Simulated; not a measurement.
Basis sets compared for [CuMe4]- (C₄H₁₂Cu⁻). Total charge -1; singlet. Geometry PBE-D4/def2-SVPD. The program on 4 threads of Intel Xeon 6975P-C on a shared host; times are rough, and most runs start from earlier orbitals.

```xyz
17

Cu    0.000    0.000    0.000
C    -1.405   -0.036    1.421
H    -1.134    0.526    2.339
H    -1.599   -1.097    1.690
H    -2.346    0.382    1.003
C    -1.188   -1.067   -1.201
H    -1.388   -0.466   -2.115
H    -2.155   -1.356   -0.740
H    -0.646   -1.986   -1.516
C     1.405    0.035   -1.420
H     2.317   -0.458   -1.019
H     1.665    1.094   -1.640
H     1.107   -0.469   -2.364
C     1.187    1.068    1.201
H     0.669    2.021    1.444
H     2.182    1.299    0.765
H     1.329    0.511    2.153
```

The 6-31G sets use Cartesian d functions. B3LYP takes the VWN-RPA correlation.

```json
{"level": "PBE-D4/def2-SVPD", "functions": "210", "energy (Eh)": "-1799.3390", "HOMO (eV)": "-0.49", "LUMO (eV)": "3.17", "wall time": "1.6 s"}
{"level": "B3LYP-D4/6-31G", "functions": "89", "energy (Eh)": "-1799.8946", "HOMO (eV)": "-0.66", "LUMO (eV)": "5.12", "wall time": "1 s"}
{"level": "PBE0-D4/def2-SVPD", "functions": "210", "energy (Eh)": "-1799.3513", "HOMO (eV)": "-1.46", "LUMO (eV)": "3.95", "wall time": "2.2 s"}
```

Question: Estimate the rows for PBE-D4/def2-TZVPD, B3LYP-D4/def2-TZVPD (with forces), PBE0-D4/def2-TZVPD.

Answer: 
```tsv
level	functions	energy (Eh)	HOMO (eV)	LUMO (eV)	wall time
PBE-D4/def2-TZVPD	304	-1799.7475	-0.56	3.04	2.3 s
B3LYP-D4/def2-TZVPD (with forces)	304	-1800.2855	-1.35	3.52	6 s
PBE0-D4/def2-TZVPD	304	-1799.7502	-1.51	3.77	3.9 s
```
